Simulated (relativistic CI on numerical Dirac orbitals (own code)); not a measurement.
Electric-dipole transitions in Cf⁹²⁺

Computed by Dirac-Coulomb-Breit CI, KLI orbitals optimised for each configuration, model QED (radiative potential, 1s self-energy scaled to tabulated hydrogen-like ionisation energies), unscaled Slater integrals (own radial code, finite nucleus).

CI space (outside the closed core 1s2): 2s2.2p2, 2s.2p3, 2p4, 2s2.2p.3s, 2s2.2p.3p, 2p3.3s, 2s2.2p.3d, 2p3.3p, 2p3.3d, 2s.2p2.3s, 2s.2p2.3p, 2s.2p2.3d, 2s2.2p.4s, 2s2.2p.4p, 2s2.2p.4d, 2s2.2p.4f. Levels of other configurations are missing.

```tsv
λ vac (Å)	Lower	Upper	A (s⁻¹)	log gf	S velocity/length
0.5415	2s2.2p2 1D_2 [3]	2s2.2p.3d 3F°_3 [74]	5.12e+15	0.20	1.00
0.5421	2s.2p3 3D°_3 [9]	2s.2p2.3d 3F_4 [179]	5.28e+15	0.32	1.00
0.5436	2s2.2p2 3P_0 [1]	2s2.2p.3d 3D°_1 [31]	6.99e+15	-0.03	0.99
0.5439	2s.2p3 3P°_2 [4]	2s.2p2.3d 3D_2 [97]	5.77e+15	0.11	0.99
0.5442	2s.2p3 3P°_2 [4]	2s.2p2.3d 3D_3 [95]	5.63e+15	0.24	0.99
0.5443	2s.2p3 1P°_1 [5]	2s.2p2.3d 3F_2 [110]	6.30e+15	0.15	0.99
0.6989	2s2.2p2 3P_2 [6]	2s2.2p.3d 3D°_3 [98]	6.48e+15	0.52	1.00
0.7006	2s2.2p2 3P_1 [2]	2s2.2p.3d 3P°_2 [35]	2.87e+15	0.02	1.00
0.7013	2s.2p3 5S°_2 [8]	2s.2p2.3d 3F_3 [121]	6.32e+15	0.51	1.00
0.7015	2s.2p3 3D°_3 [9]	2s.2p2.3d 3F_4 [125]	6.22e+15	0.62	1.00
0.7016	2s2.2p2 1D_2 [3]	2s2.2p.3d 3F°_3 [33]	4.92e+15	0.41	1.00
0.7017	2s.2p3 3D°_3 [9]	2s.2p2.3d 3D_3 [124]	3.73e+15	0.29	0.99
0.7025	2s.2p3 3P°_2 [4]	2s.2p2.3d 3D_3 [39]	4.94e+15	0.41	1.00
0.7027	2s.2p3 1D°_2 [12]	2s.2p2.3d 1F_3 [134]	6.76e+15	0.54	1.00
0.7028	2s.2p3 3S°_1 [11]	2s.2p2.3d 3P_2 [133]	4.79e+15	0.25	1.00
0.7044	2p4 3P_2 [14]	2p3.3d 3D°_3 [145]	7.95e+15	0.62	1.00
0.7069	2s.2p3 1P°_1 [5]	2s.2p2.3d 3D_2 [40]	4.43e+15	0.22	1.00
1.9977	2s2.2p.3d 3F°_2 [30]	2s2.2p.4f 3G_3 [115]	1.22e+15	0.71	1.00
2.0233	2s2.2p2 1D_2 [3]	2s.2p3 1D°_2 [12]	3.45e+14	0.03	1.02
2.1092	2s2.2p.3d 3F°_3 [33]	2s2.2p.4f 3G_4 [117]	8.97e+14	0.73	0.99
```

Terms are leading LS components. Brackets give the number of a level in order of energy, since labels repeat. The list gives strong lines, with weight on those to low levels, among the lowest 200 of 274 levels, so that lines to higher ones, which can be the strongest, are missing. Levels whose partners in the same complex of configurations lie outside the list can be far off, and so can their lines. Rates are taken at the computed energies, electric ones in the length gauge. A velocity-to-length ratio far from 1 marks an uncertain rate.

At this charge energies of transitions that change n are usually good to better than 1 %, and those within a shell (Δn = 0) to a few per cent.

LS names give the leading component of a level, which can be under half, so a name can repeat, a term be missing and a line seem to break the LS rules.

The calculation behind this took 0.73 s of wall time on one thread (processor not recorded).
